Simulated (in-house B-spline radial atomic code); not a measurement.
# Binding energies in Am29+

NIST's tabulated ground configuration is [Kr] 4d10 4f14 5s2 5p4; each binding energy is the energy of the ion with one electron taken from that subshell, relaxed, less that of the parent. Computed with a B-spline radial code for spherical atoms: Dirac-Hartree-Fock, average of configuration, Fermi nucleus of rms radius 5.9048 fm. Energies include first-order Breit, QED and recoil terms.

```
subshell  X-ray name  binding energy (eV)   -ε (eV)  relaxation (eV)
      1s           K               125818  126734.8             92.1
      2s          L1              24654.1   24820.3             49.5
      3s          M1               6962.3    7010.7             23.0
   3d3/2          M4                 4923    4957.3             24.7
   3d5/2          M5               4717.4    4747.7             23.6
      4s          N1               2421.3    2434.0              6.0
   4d3/2          N4               1675.7    1682.8              5.2
   4d5/2          N5               1623.5    1629.5              4.8
   4f5/2          N6               1252.4    1258.3              5.6
   4f7/2          N7               1238.7    1244.0              5.4
      5s          O1                 1087    1089.8              0.7
      5p        O2,3                  953     954.8              0.6
```

Relaxation = -ε minus the binding energy without Breit, QED and recoil terms.

What does it cost to remove both a 2s and a 5p electron?

25656 eV, which is 48.73 eV more than the two single binding energies together.

What does it cost to remove both a 4s and a 5p electron?

3417.6 eV, which is 43.35 eV more than the two single binding energies together.

What does it cost to remove two 1s electrons?

253820 eV, which is 2186 eV more than the two single binding energies together.

Time and hardware: 24 timed runs behind this took 0.91 to 1.3 s of wall time each (median 0.95 s), on one thread (processor not recorded).
